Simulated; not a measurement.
A series at Sn: from `[CH3][Sn]([CH3])([CH3])[Cl]`, ligands are replaced one by one, each step taking up H–F and setting free CH₄; n counts the steps. PBE0-D4/def2-TZVP geometries.

```json
{"n": "0", "molecule": "`[CH3][Sn]([CH3])([CH3])[Cl]`", "HOMO energy, ωB97M-V/def2-TZVPP (eV)": "-10.08"}
{"n": "1", "molecule": "`[CH3][Sn]([CH3])([F])[Cl]`", "HOMO energy, ωB97M-V/def2-TZVPP (eV)": "-10.62"}
{"n": "2", "molecule": "`[CH3][Sn]([F])([F])[Cl]`", "HOMO energy, ωB97M-V/def2-TZVPP (eV)": "?"}
{"n": "3", "molecule": "`[F][Sn]([F])([F])[Cl]`", "HOMO energy, ωB97M-V/def2-TZVPP (eV)": "-12.96"}
```

By hand: fit a straight line y = ȳ + b (n − n̄) to the 3 given rows and predict n = 2.

n̄ = 1.333, ȳ = -11.220; Σ(n − n̄)(y − ȳ) = -4.620, Σ(n − n̄)² = 4.667, so b = -0.990 eV a step. Prediction: -11.220 + (-0.990) × (0.667) = -11.88 eV.

By hand: compare with the computed value, -11.75 eV, and give the steps along the whole series.

The line misses by 0.13 eV (computed minus predicted). Steps: -0.54, -1.13, -1.21 eV.

The steps grow at each stage, from -0.54 to -1.21 eV, so the series is curved. The highest orbital can change its character along such a series. The miss is 4.5 % of the series' range.

Wall times of runs on species here: PBE0-D4/def2-TZVP vibrational analysis (2 runs), 50 s to 2.7 min each. They ran on 2 to 4 threads of AMD EPYC 7R13 or Arm Neoverse V2, plus one NVIDIA H100 GPU for one of the runs. Shared hosts and GPUs; development build.
